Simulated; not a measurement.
Total energies of Ag(CO)(OMe) (C₂H₃AgO₂) from the program at r2SCAN-D4/def2-TZVP, gas phase (1 Eh = 27.2114 eV = 2625.5 kJ/mol). The reference geometry is relaxed at B3LYP-D4/def2-SVP.

Cartesian coordinates in Å:
```
Ag 0.987 0.623 -0.570
C 2.869 0.766 -1.169
O 3.954 0.801 -1.491
O -0.894 0.558 -0.009
C -1.563 -0.461 0.657
H -1.597 -1.420 0.092
H -2.620 -0.168 0.834
H -1.136 -0.700 1.657
```

```csv
state,geometry,energy (Eh)
charge 0 singlet,reference,-375.47363
charge 1 doublet,reference,-375.16953
free Ag atom (doublet),–,-147.01662
free C atom (triplet),–,-37.83292
free O atom (triplet),–,-75.05861
free H atom (doublet),–,-0.49993
```

In the def2 sets Ag takes a core potential; there is no spin–orbit coupling.

Q: Work out the vertical ionisation energy to the doublet.

A: E(charge 1 doublet) − E(charge 0 singlet) = -375.16953 − (-375.47363) = 0.30410 Eh = 8.27 eV. For comparison, −ε of the highest occupied level is 5.31 eV at this level, 2.96 eV less.

Q: What is the binding energy per atom against free atoms?

A: Atoms: 1 × (-147.01662) + 2 × (-37.83292) + 2 × (-75.05861) + 3 × (-0.49993) = -374.29947 Eh. Binding: -374.29947 − (-375.47363) = 1.17416 Eh = 31.95 eV, or 3.99 eV for each of 8 atoms (no zero-point energy, no counterpoise term).

Run times: of two timed runs behind this (r2SCAN-D4/def2-TZVP single point; inputs of 8 atoms), the shorter needed 2.9 s of wall time and the longer 13 s, on 4 threads of Arm Neoverse V2. Launch command: `dft run in.yaml --threads 4 --pin off --events-out ev --progress --plain --max-ram 3916MiB`. The hosts were shared, so the times are rough. The program was a development build.
